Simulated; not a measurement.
Reaction (cleavage of the B–Si bond): `BS[SiH2]BC` + CH₃NH₂ → `CBNC` + `BS[SiH3]`

Computed with an electronic-structure code on PBE0-D4/def2-TZVP structures; ΔE is electronic, products minus reactants. CBS: MP2 limit from def2 TZ/QZ plus the TZ coupled-cluster correction, frozen cores. DFT in def2-TZVPP. B3LYP here is the variant with VWN-RPA as its local correlation; programs differ in this. One conformer a species, not always the lowest.

(1) Is it downhill or uphill in electronic energy at CCSD(T)/CBS, and by how much? (Best estimate.)

(2) What do these levels give: PBE-D4, ωB97M-V, PBE0, B3LYP, HF/def2-TZVPP, MP2/def2-TZVPP, CCSD/def2-TZVPP, CCSD(T)/def2-TZVPP, HF/def2-QZVPP, MP2/def2-QZVPP, MP2/CBS(def2), CCSD/CBS(def2)? (An estimate is asked.)

Largest T1 diagnostic among the species: 0.014.

## Answers

(1) Computed: Downhill: ΔE = -166.8 kJ/mol.

(2) The program gave: PBE-D4 -159.4, ωB97M-V -171.7, PBE0 -165.0, B3LYP -173.3, HF/def2-TZVPP -175.2, MP2/def2-TZVPP -174.3, CCSD/def2-TZVPP -170.0, CCSD(T)/def2-TZVPP -169.5, HF/def2-QZVPP -175.4, MP2/def2-QZVPP -172.8, MP2/CBS(def2) -171.6, CCSD/CBS(def2) -167.3 kJ/mol.

The D4 term adds +5.3 kJ/mol with B3LYP and +3.3 kJ/mol with PBE0; it sums over pairs of atoms, weighted by their polarisabilities, and B3LYP, whose exchange is more repulsive, gets the larger term.

Wall times of runs on species here (7 to 13 atoms): PBE0-D4/def2-TZVPP single point (4 runs), 1.1 to 6.5 s each; CCSD(T)/def2-TZVPP single point (4 runs), 7 s to 5.5 min each. They ran on 2 to 4 threads of Arm Neoverse N1 or Arm Neoverse V1 (where recorded). Some hosts were shared, so the times are rough. The program was a development build.
